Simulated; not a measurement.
CH6N2Sn, relaxed with RKS PBE-D4/def2-SVP from a rough embedded geometry. The force threshold is 0.03 eV/Å; the program also tests the step.

The species carries charge 0 and has multiplicity 1. Sn takes the def2 core potential. The bonds changed during the relaxation, so this is another structure than the one it started from.

Start:

```xyz
10

N     0.640    1.325    0.570
C    -0.276    0.275    0.456
N     0.379   -0.966    0.705
Sn   -0.142   -0.743   -1.401
H     0.719    1.577    1.644
H     0.229    2.220    0.157
H    -1.302    0.384    0.929
H    -0.408   -1.651    1.046
H     1.445   -0.527   -2.258
H    -1.283   -1.894   -1.849
```

```tsv
step	energy (eV)	largest force (eV/Å)	largest move (Å)
1	-9935.3867	3.106	0.000
2	-9935.8199	1.409	0.195
3	-9936.0602	1.448	0.144
4	-9936.3345	1.667	0.195
5	-9936.5333	1.359	0.200
6	-9936.7287	0.940	0.195
7	-9936.8629	1.017	0.195
8	-9936.9809	1.078	0.190
9	-9937.0892	1.293	0.194
10	-9937.2392	0.933	0.195
11	-9937.3841	0.962	0.195
13	-9937.6006	0.720	0.198
15	-9937.7451	0.320	0.200
17	-9937.7835	0.272	0.200
19	-9937.8040	0.076	0.071
21	-9937.8102	0.153	0.131
23	-9937.8155	0.242	0.195
25	-9937.8332	0.098	0.200
27	-9937.8360	0.092	0.094
29	-9937.8378	0.244	0.099
31	-9937.8430	0.019	0.048
33	-9937.8437	0.026	0.042
34	-9937.8436	0.024	0.047
```

End:

```xyz
10

N     0.083    1.622    0.648
C    -0.358    0.408    1.028
N    -0.264   -0.648    0.278
Sn    0.687   -0.651   -1.861
H     0.520    1.714   -0.281
H     0.003    2.429    1.260
H    -0.812    0.370    2.040
H    -0.642   -1.503    0.697
H     1.536   -2.167   -1.396
H    -0.752   -1.573   -2.413
```

Hardware: 4 threads of a server CPU on a shared host. Wall time 37 s, peak host memory 0.14 GiB.
